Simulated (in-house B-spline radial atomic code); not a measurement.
Checks on a self-consistent run for neutral polonium, [Xe] 4f14 5d10 5g1 6p4 8d1. Level of theory: Dirac-Hartree-Fock, average of configuration, Fermi nucleus of rms radius 5.5628 fm; calculated with a radial B-spline atomic code at the basis-set limit.

| orbital | q | ε (Eh) | <1/r> | <r²> | small-component weight |
| --- | --- | --- | --- | --- | --- |
| 1s1/2 | 2 | -3445.45921 | 105.129 | 0.000335616 | 0.10328 |
| 2s1/2 | 2 | -628.05658 | 26.1204 | 0.0050153 | 0.023948 |
| 2p1/2 | 2 | -602.63628 | 26.0292 | 0.00352626 | 0.024007 |
| 2p3/2 | 4 | -512.23411 | 20.5115 | 0.0047006 | 0.020979 |
| 3s1/2 | 2 | -155.66866 | 9.58169 | 0.0323972 | 0.008112 |
| 3p1/2 | 2 | -144.23427 | 9.47865 | 0.0294463 | 0.0080447 |
| 3p3/2 | 4 | -123.67504 | 8.03851 | 0.0356852 | 0.0071751 |
| 3d3/2 | 4 | -105.20707 | 7.9196 | 0.0272104 | 0.0070307 |
| 3d5/2 | 6 | -100.90380 | 7.60384 | 0.028898 | 0.0067985 |
| 4s1/2 | 2 | -38.21913 | 4.06096 | 0.154382 | 0.0027969 |
| 4p1/2 | 2 | -33.19393 | 3.95037 | 0.15629 | 0.002701 |
| 4p3/2 | 4 | -28.02640 | 3.47372 | 0.185245 | 0.0023934 |
| 4d3/2 | 4 | -19.85531 | 3.27584 | 0.190959 | 0.002183 |
| 4d5/2 | 6 | -18.88087 | 3.16601 | 0.200963 | 0.0020979 |
| 5s1/2 | 2 | -7.91491 | 1.6823 | 0.750508 | 0.00074647 |
| 5p1/2 | 2 | -6.07684 | 1.57129 | 0.844823 | 0.00066941 |
| 5p3/2 | 4 | -5.04882 | 1.4036 | 1.00798 | 0.0005746 |
| 4f5/2 | 6 | -8.19283 | 2.83821 | 0.214155 | 0.0017318 |
| 4f7/2 | 8 | -7.96629 | 2.79657 | 0.219958 | 0.001697 |
| 5d3/2 | 4 | -2.31718 | 1.15421 | 1.46909 | 0.00040503 |
| 5d5/2 | 6 | -2.17918 | 1.1131 | 1.56412 | 0.0003809 |
| 5g7/2 | 0.44444 | -0.03242 | 0.0715192 | 270.96 | 1.7063e-06 |
| 5g9/2 | 0.55556 | -0.03241 | 0.0715368 | 270.909 | 1.7072e-06 |
| 6p1/2 | 1.3333 | -0.89226 | 0.550078 | 6.02227 | 0.00010162 |
| 6p3/2 | 2.6667 | -0.76674 | 0.489062 | 7.35169 | 8.0825e-05 |
| 8d3/2 | 0.4 | -0.03244 | 0.0626672 | 499.566 | 2.3927e-06 |
| 8d5/2 | 0.6 | -0.03209 | 0.0616793 | 511.259 | 2.2971e-06 |

Electron-electron repulsion V_ee = 8072.7245 hartree.

Q: What total energy follows from the eigenvalues?

A: The eigenvalues count the repulsion twice, so E = Σqε - V_ee = -14156.345 - 8072.724 = -22229.069 hartree; the run printed -22229.069.

Q: Does the Dirac virial theorem hold?

A: For a point nucleus E = -2c²Σq·w, with w the small-component weight. Here Σq·w = 0.59156 and c = 137.0360, so the ratio E/(-2c²Σq·w) is 1.000516; the finite nucleus accounts for the departure from 1.

Q: What diamagnetic shielding (Lamb formula) and susceptibility (Langevin formula) do the radii give?

A: σ = (α²/3)Σq<1/r> = 671.186/(3·137.036²) = 11914 ppm, and χ = -0.79199×10⁻⁶·Σq<r²> = -661×10⁻⁶ cm³/mol with Σq<r²> = 834.59 bohr². Both are non-relativistic formulas without the paramagnetism of open shells; for so heavy an element the full relativistic shielding is larger by tens of per cent and can be twice as large.

Cost: the run behind this needed 6.9 s (wall time) on one thread (processor not recorded).
